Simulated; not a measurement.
Nb3+, configuration [Kr] 4d2.

Method: scalar-relativistic Kohn-Sham, r2SCAN, spin-polarised, spherical densities, finite nucleus; open shells are filled with parallel spins first (spin-orbit coupling, left out, can overturn this in heavy ions); meta-GGA in the generalised Kohn-Sham scheme; Fermi nuclear charge, rms radius 4.324 fm; computed with a radial shooting solver on a logarithmic mesh with Libxc functionals.

Energy parts (eV):
part                       energy
total                 -103907.177
kinetic                106991.275
electron-nucleus      -249146.969
Hartree                 41467.516
exchange-correlation    -3218.999

Orbitals (lengths in bohr, moments of r in powers of bohr):
orbital,occ.,eigenvalue (eV),<r^2>
1s down,1,-18881.92,0.001758
1s up,1,-18881.90,0.001758
2s up,1,-2680.205,0.02941
2s down,1,-2679.861,0.02941
2p up,3,-2394.032,0.02319
2p down,3,-2393.789,0.02319
3s up,1,-478.5468,0.2239
3s down,1,-478.4320,0.2240
3p up,3,-384.0772,0.2306
3p down,3,-383.9284,0.2306
3d up,5,-230.2211,0.2260
3d down,5,-229.9369,0.2258
4s up,1,-91.3496,1.505
4s down,1,-89.6432,1.489
4p up,3,-66.4396,1.861
4p down,3,-64.4629,1.833
4d up,2,-31.2224,3.368
4d down,0,-28.5615,3.293
5s up,0,-25.1613,8.713
5p up,0,-19.2722,11.89

The highest occupied level is 4d up at -31.222 eV. The density falls to 0.001 e/bohr^3 at r = 3.27 bohr. The electron density at the nucleus is 8.401e+04 e/bohr^3 (large components only). Summed over all electrons, <r^2> = 25.10 bohr^2, which gives a Langevin (diamagnetic) susceptibility term of -19.9 x 10^-6 cm^3/mol. For comparison, the ionisation energy in NIST's Atomic Spectra Database is 37.61 eV (measured). In exact Kohn-Sham theory the highest level is minus the ionisation energy, but local and semilocal functionals leave it too shallow, through self-interaction and a potential that decays too fast; potentials with the right tail come closer. Spin moment in Bohr magnetons: 2. The spin density at the nucleus is -2.268 e/bohr^3 (1s 0.023, 2s -0.640, 3s 0.532, 4s -2.183).

Run on one thread of a shared host, so times are rough (Arm Neoverse N1): 0.25 s of CPU time, 0.25 s wall, 12 iterations on 2213 mesh points.
